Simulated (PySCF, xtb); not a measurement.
Energy landscape of H2N (cation, charge +1), singlet (an excited state: the ground state is a triplet): symmetric bend, bond length relaxed. Scanned: H-N-H angle. Other coordinates (N-H bond length) were minimised at B3LYP/def2-TZVP.

Levels: GFN1-xTB (xtb); RKS-B3LYP/6-31G* = restricted B3LYP/6-31G*, spherical d (PySCF); RHF/6-31G* = restricted Hartree-Fock/6-31G*, spherical d run with PySCF; CCSD(T) on RHF/cc-pVTZ, 1 core orbital frozen (PySCF).

The RHF/6-31G* scan did not follow the lowest singlet: on bending away from 180°, where two closed-shell configurations are degenerate, it stayed on the higher one, so its columns describe a different state.

Energies relative to the lowest point of each profile, in eV; the last columns give the difference from CCSD(T):

```tsv
a / °	GFN1-xTB	RKS-B3LYP/6-31G*	RHF/6-31G*	CCSD(T)	GFN1-xTB − CCSD(T)	RKS-B3LYP/6-31G* − CCSD(T)	RHF/6-31G* − CCSD(T)
180	0.570	1.112	0.000	0.896	-0.326	0.216	-0.896
172	0.567	1.080	0.038	0.879	-0.311	0.201	-0.841
164	0.540	0.988	0.151	0.823	-0.283	0.166	-0.672
156	0.466	0.847	0.340	0.724	-0.258	0.123	-0.385
148	0.359	0.673	0.604	0.588	-0.229	0.084	0.016
140	0.244	0.484	0.946	0.430	-0.186	0.053	0.516
132	0.138	0.302	1.367	0.272	-0.134	0.030	1.095
124	0.053	0.148	1.871	0.135	-0.081	0.013	1.736
116	0.004	0.042	2.463	0.039	-0.035	0.003	2.424
108	0.000	0.000	3.149	0.000	0.000	0.000	3.149
100	0.052	0.037	3.939	0.033	0.019	0.004	3.906
92	0.170	0.164	4.842	0.148	0.022	0.016	4.695
84	0.362	0.391	5.875	0.353	0.009	0.038	5.521
76	0.638	0.724	7.054	0.656	-0.018	0.068	6.399
68	1.004	1.163	8.406	1.057	-0.053	0.106	7.349
60	1.469	1.706	9.965	1.558	-0.089	0.148	8.407
```

GFN1-xTB is furthest from CCSD(T) at 180 (-0.326 eV, below); its mean absolute difference over the points is 0.128 eV.

RKS-B3LYP/6-31G* is furthest from CCSD(T) at 180 (0.216 eV, above); its mean absolute difference over the points is 0.079 eV.

RHF/6-31G* rises steadily from 180, while the other three levels have their lowest point at 108. Its differences from CCSD(T), up to 8.407 eV at 60, come from the SCF settling on the higher state and are no measure of Hartree-Fock for the lowest singlet.
